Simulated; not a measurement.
Reaction (redistribution): `COB[SiH2][SiH3]` + `C=C([SiH3])C=S` → `[SiH3][SiH2]BC=S` + `C=C([SiH3])OC`

Program: an electronic-structure code. Geometries: PBE0-D4/def2-TZVP. ΔE: electronic, gas phase. CCSD(T)/CBS is the MP2 limit (def2-TZVPP, def2-QZVPP) plus CCSD(T) − MP2 in def2-TZVPP, frozen cores. DFT in def2-TZVPP. B3LYP here is the variant with VWN-RPA as its local correlation; programs differ in this. One conformer a species, not always the lowest. Close contacts that the SMILES don't draw, and that count in the energies: S···B 2.18 Å in `[SiH3][SiH2]BC=S`.

Question: Is it downhill or uphill in electronic energy at CCSD(T)/CBS, and by how much? (Best estimate.)

Answer: The calculation gave: Uphill: ΔE = +148.1 kJ/mol.

Question: What do these levels give: r2SCAN-D4, PBE0-D4, ωB97X-V, B2PLYP, r2SCAN, PBE0, B3LYP, CCSD/def2-TZVPP, HF/def2-QZVPP, MP2/def2-QZVPP, MP2/CBS(def2), CCSD/CBS(def2)? (An estimate is asked.)

Answer: Computed: r2SCAN-D4 128.1, PBE0-D4 131.9, ωB97X-V 144.6, B2PLYP 150.3, r2SCAN 128.9, PBE0 134.8, B3LYP 151.4, CCSD/def2-TZVPP 155.8, HF/def2-QZVPP 181.9, MP2/def2-QZVPP 147.2, MP2/CBS(def2) 146.5, CCSD/CBS(def2) 154.6 kJ/mol.

Largest T1 diagnostic among the species: 0.020.

The D4 term adds −5.5 kJ/mol with B3LYP and −2.9 kJ/mol with PBE0; it sums over pairs of atoms, weighted by their polarisabilities, and B3LYP, whose exchange is more repulsive, gets the larger term. In def2-TZVPP, CCSD(T) changes the Hartree–Fock value by −32.1 kJ/mol (the triples alone add −6.6 kJ/mol) and MP2 changes it by −33.6 kJ/mol. From PBE to PBE0 (25 % exact exchange), in def2-TZVPP and without D4, ΔE moves by +9.9 kJ/mol.

Wall-clock times of runs on species here (11 to 14 atoms): PBE0-D4/def2-TZVPP single point (4 runs), 2.7 to 4.1 s each; wB97X-V/def2-TZVPP single point (4 runs), 7 to 11 s each; MP2/def2-QZVPP single point (4 runs), 23 to 34 s each; CCSD(T)/def2-TZVPP single point (4 runs), 2.4 to 16 min each. They ran on 4 threads of Arm Neoverse V1 or Arm Neoverse V2. The hosts were shared, so the times are rough. The program was a development build.
